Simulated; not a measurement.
Values are calculated unless marked as measured or tabulated.
Polarisabilities and homonuclear dispersion coefficients (atomic units). Code: a radial shooting solver on a logarithmic mesh with Libxc functionals. Model: non-relativistic Kohn-Sham, LB94 model potential, spin-polarised, spherical densities, point nucleus; open shells are filled with parallel spins first (spin-orbit coupling, left out, can overturn this in heavy ions). Response by self-consistent Sternheimer equations with the Hartree and adiabatic LDA kernel. For heavy and open-shell atoms this level of theory can miss by tens of per cent. "Uncoupled" leaves out the induced potential. Quadrupole and octupole values are given only where no p, d or f shell is open. The Sternheimer factor gamma scales a distant field gradient at the nucleus by 1 - gamma.

Ag3+: configuration [Kr] 4d8; alpha1 (bohr^3) 3.894; alpha1, uncoupled 5.796; C6 17.60
Zr2+: configuration [Kr] 4d2; alpha1 (bohr^3) 10.57; alpha1, uncoupled 14.55; C6 52.86
Br+: configuration [Ar] 3d10 4s2 4p4; alpha1 (bohr^3) 12.33; alpha1, uncoupled 19.20; C6 75.97
Ga+: configuration [Ar] 3d10 4s2; alpha1 (bohr^3) 15.24; alpha1, uncoupled 26.92; alpha2 (bohr^5) 61.98; alpha3 (bohr^7) 464.1; C6 71.72; C8 1748; Sternheimer gamma -6.82
Ni+: configuration [Ar] 3d9; alpha1 (bohr^3) 6.368; alpha1, uncoupled 8.478; C6 21.45
Sb+: configuration [Kr] 4d10 5s2 5p2; alpha1 (bohr^3) 24.28; alpha1, uncoupled 40.59; C6 195.5

Run times: 6 timed runs behind this needed 0.75 to 4.8 s of wall time each (median 1.1 s), on one thread (processor not recorded).
